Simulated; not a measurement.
`F[Si]([SiH3])([SiH3])Cl` + H–F → `F[Si](F)([SiH3])Cl` + SiH₄ at 298.15 K and 1 bar (cleavage of the Si–Si bond).

Program: an electronic-structure code. Geometries: PBE0-D4/def2-TZVP. ΔE: electronic, gas phase. CCSD(T)/CBS is the MP2 limit (def2-TZVPP, def2-QZVPP) plus CCSD(T) − MP2 in def2-TZVPP, frozen cores. This one scheme is used for every species.

```csv
species,CCSD(T)/CBS energy (Eh),H − E (kJ/mol),S (J/(mol·K))
`F[Si]([SiH3])([SiH3])Cl`,-1430.51902,171.7,408.2
H–F,-100.39570,33.5,173.6
`F[Si](F)([SiH3])Cl`,-1239.50998,108.9,362.4
SiH₄,-291.46306,92.1,204.8
```

H − E and S are ideal-gas, rigid-rotor, harmonic terms from PBE0-D4/def2-TZVP. 1 Eh = 2625.50 kJ/mol, R = 8.31446 J/(mol·K).

**Question.** By hand: ΔE, ΔH, ΔS and ΔG.

**Answer.** ΔE = (-1239.50998) + (-291.46306) − (-1430.51902) − (-100.39570) = -0.05832 Eh = -153.1 kJ/mol. Δ(H − E) = 108.9 + 92.1 − 171.7 − 33.5 = -4.2, so ΔH = -157.3 kJ/mol. ΔS = 362.4 + 204.8 − 408.2 − 173.6 = -14.6 J/(mol·K). ΔG = -157.3 − 298.15 × (-14.6)/1000 = -152.9 kJ/mol.

**Question.** By hand: the equilibrium constant, and the temperature at which ΔG would vanish if ΔH and ΔS stayed fixed.

**Answer.** log₁₀ K = −ΔG/(RT ln 10) = 26.8. ΔG = 0 at ΔH/ΔS = 10774 K, far beyond where these terms or the molecules hold.

The number of gas molecules stays the same, so ΔS is small and ΔH decides. A doubt of 5 kJ/mol in ΔE shifts log₁₀ K by 0.9 here. These are equilibria of isolated gas molecules and say nothing of rates. Largest T1 diagnostic: 0.013 (customary marks: 0.02 for closed shells, 0.045 for open ones).

Wall-clock times of runs on species here (2 to 11 atoms): PBE0-D4/def2-TZVPP single point (4 runs), 0.15 to 3 s each on 2 to 4 threads; PBE0-D4/def2-TZVP relaxation (4 runs), 0.76 to 25 s each on 2 to 4 threads; MP2/def2-QZVPP single point (2 runs), 10 to 16 s each on 4 threads; PBE0-D4/def2-TZVP vibrational analysis (4 runs), 1.2 s to 1.8 min each on 2 to 4 threads. They ran on AMD EPYC 9R45 or Arm Neoverse V1 (where recorded). Some hosts were shared, and the program was a development build.
